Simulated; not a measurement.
Reactions of ClFH2SeSn (`[F][SnH]([Cl])[SeH]`).

Gas-phase electronic energies from the program, PBE0-D4/def2-TZVP geometries. CBS: MP2 limit from def2 TZ/QZ plus the TZ coupled-cluster correction, frozen cores. This one scheme is used for every species. Open shells (•) are unrestricted, without spin–orbit coupling. Elements past krypton have def2 core potentials. For Br, Se, Sn outer-core shells are correlated without core-valence functions, which leaves a few kJ/mol of doubt a bond. Scalar relativity is left out up to krypton. Each species was taken in one conformer, which may not be the lowest.

```json
{"reaction": "`[F][SnH]([Cl])[SeH]` + HBr → `[F][SnH]([Cl])[Br]` + H₂Se", "MP2/CBS(def2) (kJ/mol)": "-16"}
{"reaction": "`[F][SnH]([Cl])[SeH]` → `[F][Sn][Cl]` + H₂Se", "MP2/CBS(def2) (kJ/mol)": "35"}
{"reaction": "`[F][SnH]([Cl])[SeH]` → `[SeH]`• + `[F][SnH][Cl]`•", "MP2/CBS(def2) (kJ/mol)": "318"}
{"reaction": "`[F][SnH]([Cl])[SeH]` + `CCNC` → `CC[N](C)[SnH]([F])[Cl]` + H₂Se", "MP2/CBS(def2) (kJ/mol)": "67"}
{"reaction": "`[F][SnH]([Cl])[SeH]` + CH₃NH₂ → `C[NH][SnH]([F])[Cl]` + H₂Se", "MP2/CBS(def2) (kJ/mol)": "76"}
{"reaction": "`[F][SnH]([Cl])[SeH]` + NH₃ → `[NH2][SnH]([F])[Cl]` + H₂Se", "MP2/CBS(def2) (kJ/mol)": "80"}
```

(1) Give the CCSD(T)/CBS values in the same order. (Best estimate.)

Largest T1 diagnostic: 0.017, for `[F][SnH][Cl]`•.

Results:

(1) The program gave: -18, 36, 301, 67, 73, 75 kJ/mol.

Wall times of runs on species here: PBE0-D4/def2-TZVP vibrational analysis (13 runs), 3.5 s to 2.6 min each. They ran on 2 to 4 threads of various AMD EPYC and Arm Neoverse processors (where recorded), plus one NVIDIA H100 GPU for one of the runs. Some shared hosts and GPUs; development build.
